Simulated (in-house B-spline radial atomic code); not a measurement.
Inner levels of oganesson as electrons are removed. A shift is the extra binding of the orbital against the neutral atom ([Rn] 5f14 6d10 7s2 7p6). Computed with a B-spline radial code for spherical atoms: non-relativistic Hartree-Fock, average of the configuration, point nuclei.

For ions that NIST doesn't list, the configuration is carried over from the isoelectronic series.

This level leaves out relativity, spin-orbit splitting included, which matters for heavy ions.

| ion | configuration | shift of 1s (eV) | radius of 1s (bohr) | Σ<r²> (bohr²) | change of density at nucleus (bohr⁻³) |
| --- | --- | --- | --- | --- | --- |
| Og106+ | [Ne] 3s2 | 11912.8 | 0.012785 | 0.053895 | -2559.6 |
| Og107+ | [Ne] 3s1 | 12203.6 | 0.012785 | 0.037269 | -19344.5 |
| Og108+ | [He] 2s2 2p6 | ? | ? | ? | ? |
| Og109+ | [He] 2s2 2p5 | ? | ? | ? | ? |
| Og110+ | [He] 2s2 2p4 | 13932.3 | 0.012775 | 0.015932 | -34053.5 |
| Og111+ | [He] 2s2 2p3 | 14656.6 | 0.01277 | 0.013554 | -32908.9 |
| Og112+ | [He] 2s2 2p2 | 15384.9 | 0.012765 | 0.011211 | -31755.8 |
| Og113+ | [He] 2s2 2p1 | 16117.3 | 0.01276 | 0.0089015 | -30594.2 |
| Og114+ | [He] 2s2 | 16853.8 | 0.012755 | 0.0066251 | -29424.1 |
| Og115+ | [He] 2s1 | ? | ? | ? | ? |
| Og116+ | 1s2 | 18115.3 | 0.012752 | 0.00043384 | -155478 |
| Og117+ | 1s1 | 20117.6 | 0.012712 | 0.00021546 | -672565 |

Fill in the row of Og108+.

shift of 1s (eV): 12495.9; radius of 1s (bohr): 0.012784; Σ<r²> (bohr²): 0.020793; change of density at nucleus (bohr⁻³): -36317.2.

Fill in the row of Og109+.

shift of 1s (eV): 13212; radius of 1s (bohr): 0.01278; Σ<r²> (bohr²): 0.018345; change of density at nucleus (bohr⁻³): -35189.6.

Fill in the row of Og115+.

shift of 1s (eV): 17483.3; radius of 1s (bohr): 0.012755; Σ<r²> (bohr²): 0.0035146; change of density at nucleus (bohr⁻³): -92118.

Time and hardware: 13 timed runs behind this needed 0.01 to 0.16 s of wall time each (median 0.02 s), on one thread (processor not recorded).
